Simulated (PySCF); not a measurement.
Screening by computed properties: pick the candidate that meets the target.

Species are written as SMILES; each is one conformer at its optimised geometry, gas phase, non-relativistic unless stated; the electronic structure was computed with PySCF and density fitting.

Dipoles, sizes and rotational constants follow the conformer. The torsions of the flexible species, by atom-mapped SMILES:
- `[CH2:1]=[CH:2][CH:3]1[CH2:4][P:5]([CH:6]2[CH2:7][CH2:8]2)[CH2:9]1`: C1–C2–C3–C4 -126°, C4–P5–C6–C7 -113°
- `[CH3:1][O:2][Si@@H:3]([O:4][SiH3:5])[Si@@H:6]([CH3:7])[PH2:8]`: C1–O2–Si3–O4 47°, O2–Si3–O4–Si5 76°, O2–Si3–Si6–C7 80°, H–P8–Si6–Si3 -136°, H–P8–Si6–Si3 -44°
- `[CH2:1]=[C:2]([CH3:3])[P:4]([NH:5][CH3:6])[CH:7]([CH3:8])[CH3:9]`: C1–C2–P4–N5 -137°, C2–P4–N5–C6 76°, C2–P4–C7–C8 -63°
- `[CH2:1]=[CH:2][P:3]([CH3:4])[N:5]([CH2:6][CH3:7])[CH2:8][CH3:9]`: C1–C2–P3–C4 113°, C2–P3–N5–C6 65°, P3–N5–C6–C7 -139°, P3–N5–C8–C9 -57°

**Question.** Wanted: HOMO energy above -6 eV (PBE0/pcSseg-1) and dipole moment below 0.8 D (PBE0/pcSseg-1), at GFN2-xTB geometries. Which candidate meets both?
A. `C=CC1CP(C2CC2)C1`
B. `C=C(C)P(NC)C(C)C`
C. `CO[Si@@H](O[SiH3])[Si@@H](C)P`
D. `C=CP(C)N(CC)CC`

**Answer.** D. Computed values:
```csv
species,HOMO energy,dipole moment
CO[Si@@H](O[SiH3])[Si@@H](C)P,-7.13 eV,1.67 D
C=CC1CP(C2CC2)C1,-6.50 eV,1.22 D
C=C(C)P(NC)C(C)C,-5.74 eV,0.89 D
C=CP(C)N(CC)CC,-5.52 eV,0.68 D
```

Cost: 4 timed runs behind this (PBE0/pcSseg-1 NMR shielding; inputs of 21 to 25 atoms) took 69 s to 3 min of wall time each, on one thread of Arm Neoverse V1 or Intel Xeon at 2.7 GHz (where recorded). Some hosts were shared, so the times are rough.
